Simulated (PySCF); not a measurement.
# Telling isomers of C$_{3}$H$_{11}$ClSi$_{3}$ apart by NMR

Single conformer, in vacuum, one averaged value for each set of equivalent atoms, non-relativistic Hamiltonian. Coordinates at the GFN2-xTB level; PBE0/pcSseg-1 with gauge-including orbitals; PySCF 2.14.

Shifts are taken against calculated references (same method and geometry level): ¹H and ¹³C against TMS. Where no couplings were computed, multiplicities follow the n + 1 count of equivalent neighbours, and m marks all less simple cases (inequivalent or close neighbours, rings, F or P nearby). Shifts are as computed. Against solution values, carbons near 30 ppm lie about +3 ppm off and those near 130 ppm about +5 ppm; carbons on Cl a further +6 ppm. Of 1211 compounds with measured shifts, 218 miss one by over three times the rms of a fit or turn the order of signals round; such compounds aren't used in these exercises. Carbons bonded to Cl come out too deshielded.

(1) Tabulate the signals of `[SiH3]/C=C(\Cl)[SiH2]C[SiH3]`, `[SiH3][C@@H]1CC[Si@H]1[SiH2]Cl`, `C=C(C)[SiH2][Si@H]([SiH3])Cl` and their relative energies.

(2) What is the quickest way to tell [SiH3]/C=C(\Cl)[SiH2]C[SiH3] from [SiH3][C@@H]1CC[Si@H]1[SiH2]Cl?

(3) What is the quickest way to tell [SiH3][C@@H]1CC[Si@H]1[SiH2]Cl from C=C(C)[SiH2][Si@H]([SiH3])Cl?

(4) What is the quickest way to tell [SiH3]/C=C(\Cl)[SiH2]C[SiH3] from C=C(C)[SiH2][Si@H]([SiH3])Cl?

Results:

(1) 
```tsv
SMILES	carbon types	δC	δH	E rel. (kcal/mol)
[SiH3]/C=C(\Cl)[SiH2]C[SiH3]	1×C 1×CH 1×CH2	167.4, 144.4, -13.3	6.77 (q, 1H), 4.60 (t, 2H), 4.18 (d, 3H), 3.94 (t, 3H), 0.04 (m, 2H)	31.4
[SiH3][C@@H]1CC[Si@H]1[SiH2]Cl	1×CH 2×CH2	28.7, 11.0, 5.2	5.28 (m, 1H), 5.26 (m, 1H), 4.97 (m, 1H), 3.94 (d, 3H), 2.65 (m, 1H), 2.33 (m, 1H), 1.89 (m, 1H), 1.88 (m, 1H), 1.49 (m, 1H)	0.0
C=C(C)[SiH2][Si@H]([SiH3])Cl	1×C 1×CH2 1×CH3	151.6, 137.0, 29.6	5.95 (br s, 1H), 5.89 (m, 1H), 5.02 (br s, 1H), 4.48 (m, 1H), 4.38 (m, 1H), 3.71 (d, 3H), 2.09 (s, 3H)	3.9
```

Energies are electronic energies at PBE0/pcSseg-1 on these geometries, without zero-point or thermal terms, each for the one conformer computed, which needn't be the lowest.

(2) Both give the same number of carbon signals, but DEPT or the intensities differ. The first has a fully substituted alkene carbon (C) at 167.4 ppm, the second an sp3 CH bonded to 2 Si at 5.2 ppm. Their most deshielded carbons lie at 167.4 and 28.7 ppm. In the proton spectra the most deshielded non-exchanging signals are 6.77 (q, 1H) and 5.28 (m, 1H).

(3) Both give the same number of carbon signals, but DEPT or the intensities differ. The first has an sp3 CH2 in a ring at 28.7 ppm, the second a fully substituted alkene carbon (C) at 151.6 ppm. In the proton spectra the most deshielded non-exchanging signals are 5.28 (m, 1H) and 5.95 (br s, 1H).

(4) Both give the same number of carbon signals, but DEPT or the intensities differ. The first has an alkene CH at 144.4 ppm, the second a terminal =CH2 carbon at 137.0 ppm. Their most deshielded carbons lie at 167.4 and 151.6 ppm. In the proton spectra the most deshielded non-exchanging signals are 6.77 (q, 1H) and 5.95 (br s, 1H).

Cost: 3 timed runs behind this (PBE0/pcSseg-1 NMR shielding; inputs of 18 atoms) took 38 to 85 s of wall time each, on one thread of Arm Neoverse N1 or Arm Neoverse V1. The hosts were shared, so the times are rough.
